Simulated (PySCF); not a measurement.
ClSi, charge +1, singlet, geometry from GFN2-xTB (a state made from the parent by changing its charge); M062X/pcseg-1 run with PySCF.

PySCF was given this input:
```python
from pyscf import gto, scf, dft

mol = gto.M(
    atom='''
Si   -0.00000000   -0.00000000   -1.05277662
Cl    0.00000000    0.00000000    0.86699251
''',
    basis='pcseg-1',
    charge=1,
    verbose=4,
)

mf = dft.RKS(mol)
mf.xc = 'm062x'
mf.grids.becke_scheme = dft.gen_grid.stratmann
mf.kernel()
```

What the program printed (banner, timings and long lists left out):

```
PySCF version 2.14.0

[INPUT] verbose = 4
[INPUT] num. atoms = 2
[INPUT] num. electrons = 30
[INPUT] charge = 1
[INPUT] spin (= nelec alpha-beta = 2S) = 0
[INPUT] symmetry False subgroup None
[INPUT] Mole.unit = angstrom
[INPUT] Symbol           X                Y                Z      unit          X                Y                Z       unit  Magmom
[INPUT]  1 Si     0.000000000000   0.000000000000  -1.052776620000 AA    0.000000000000   0.000000000000  -1.989459482145 Bohr   0.0
[INPUT]  2 Cl     0.000000000000   0.000000000000   0.866992510000 AA    0.000000000000   0.000000000000   1.638378395949 Bohr   0.0

nuclear repulsion = 65.6038136205263
number of shells = 6
number of NR pGTOs = 88
number of NR cGTOs = 36
basis = pcseg-1
ecp = {}

******** <class 'pyscf.dft.rks.RKS'> ********
method = RKS
initial guess = minao
damping factor = 0
level_shift factor = 0
DIIS = <class 'pyscf.scf.diis.CDIIS'>
diis_start_cycle = 1
diis_space = 8
diis_damp = 0
SCF conv_tol = 1e-09
SCF conv_tol_grad = None
SCF max_cycles = 50
direct_scf = True
direct_scf_tol = 1e-13
XC library pyscf.dft.libxc version 7.1.2
    S. Lehtola, C. Steigemann, M. J. T. Oliveira, and M. A. L. Marques,  SoftwareX 7, 1–5 (2018)
XC functionals = m062x
    Y. Zhao and D. G. Truhlar,  Theor. Chem. Acc. 120, 215 (2008)
    Y. Zhao and D. G. Truhlar,  Theor. Chem. Acc. 120, 215 (2008)
radial grids:
    Treutler-Ahlrichs [JCP 102, 346 (1995); DOI:10.1063/1.469408] (M4) radial grids

becke partition: Stratmann, Scuseria, Frisch. CPL, 257, 213 (1996); DOI:10.1016/0009-2614(96)00600-8
pruning grids: <function nwchem_prune>
grids dens level: 3
symmetrized grids: False
atomic radii adjust function: <function treutler_atomic_radii_adjust>
small_rho_cutoff = 0
Set gradient conv threshold to 3.16228e-05
Initial guess from minao.
tot grids = 38064
init E= -749.750090447224
  HOMO = -0.320298488014972  LUMO = -0.0913094979150808  gap/eV = 6.23111
cycle= 1 E= -749.27283030921  delta_E= 0.477  |g|= 0.321  |ddm|= 1.62
  HOMO = -0.671502857436821  LUMO = -0.377577460058128  gap/eV = 7.99812
cycle= 2 E= -749.28270565523  delta_E= -0.00988  |g|= 0.334  |ddm|= 1.27
  HOMO = -0.650293763035878  LUMO = -0.33508595687236  gap/eV = 8.57724
cycle= 3 E= -749.321248721747  delta_E= -0.0385  |g|= 0.0444  |ddm|= 0.515
  HOMO = -0.636514162846171  LUMO = -0.321833254129228  gap/eV = 8.56290
cycle= 4 E= -749.321828069481  delta_E= -0.000579  |g|= 0.00794  |ddm|= 0.0802
  HOMO = -0.636156212817644  LUMO = -0.320861660613479  gap/eV = 8.57960
cycle= 5 E= -749.321847039673  delta_E= -1.9e-05  |g|= 0.00127  |ddm|= 0.00913
  HOMO = -0.636304036549776  LUMO = -0.320904147036262  gap/eV = 8.58247
cycle= 6 E= -749.321847741469  delta_E= -7.02e-07  |g|= 0.000193  |ddm|= 0.00329
  HOMO = -0.636333592486775  LUMO = -0.320941678231411  gap/eV = 8.58225
cycle= 7 E= -749.321847764513  delta_E= -2.3e-08  |g|= 3.74e-05  |ddm|= 0.000546
  HOMO = -0.63633586872448  LUMO = -0.320945799552664  gap/eV = 8.58220
cycle= 8 E= -749.321847765481  delta_E= -9.68e-10  |g|= 2.49e-06  |ddm|= 0.000132
  HOMO = -0.636335625340774  LUMO = -0.320945736228557  gap/eV = 8.58220
Extra cycle  E= -749.321847765486  delta_E= -4.77e-12  |g|= 8.6e-07  |ddm|= 7.1e-06
converged SCF energy = -749.321847765486
```
